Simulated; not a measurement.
One start relaxed at several levels (unnamed code in def2-TZVP; the program runs unrestricted): [N-methylmethanimine]+, multiplicity 4.

```xyz
8

C      0.9917    -0.1671     0.0797
N     -0.1413     0.6573     0.2697
C     -1.2712     0.3352    -0.0681
H      1.7434     0.3787    -0.5617
H      1.4938    -0.3546     1.0741
H      0.7407    -1.1390    -0.3980
H     -1.4655    -0.6750    -0.5313
H     -2.0916     0.9645     0.1356
```
Charge +1, spin multiplicity 4.

Bonds are judged by distance (1.2 times the sum of covalent radii, 1.32 for bridging hydrogen, 1.5 where pieces are held stiffly; atoms across a flat four-ring of two O, N, S or halogen bridges, and doubly bridged s-block atoms, are not joined).

The multiplicity alone is fixed; the levels may sit in different spatial states.

```json
[
 {"level": "r2SCAN", "first stationary point": "minimum", "lowering from it (kcal/mol)": "0.0", "final structure": "same bonds, bent, 136°", "point group": "Cs", "C–N bonds (Å)": "1.373 to 1.447", "C–H bonds (Å)": "1.090 to 1.116", "lowest mode (cm⁻¹)": "47", "rough cost (core-s, shared machine)": "300"},
 {"level": "B3LYP (VWN5)", "first stationary point": "minimum", "lowering from it (kcal/mol)": "0.0", "final structure": "same bonds, bent, 137°", "point group": "Cs", "C–N bonds (Å)": "1.377 to 1.455", "C–H bonds (Å)": "1.089 to 1.116", "lowest mode (cm⁻¹)": "46", "rough cost (core-s, shared machine)": "200"},
 {"level": "PBE0", "first stationary point": "minimum", "lowering from it (kcal/mol)": "0.0", "final structure": "same bonds, bent, 137°", "point group": "Cs", "C–N bonds (Å)": "?", "C–H bonds (Å)": "?", "lowest mode (cm⁻¹)": "55", "rough cost (core-s, shared machine)": "200"}
]
```

Q: Estimate the withheld PBE0 entries.

A: 
- PBE0, C–N bonds (Å): 1.371 to 1.445
- PBE0, C–H bonds (Å): 1.090 to 1.114

At the end point <S²> = 3.76.
r2SCAN: At this level the state lies 79.9 kcal/mol above the end found at multiplicity 2.
B3LYP (VWN5): At this level the state lies 85.6 kcal/mol above the end found at multiplicity 2.
PBE0: At this level the state lies 83.1 kcal/mol above the end found at multiplicity 2.
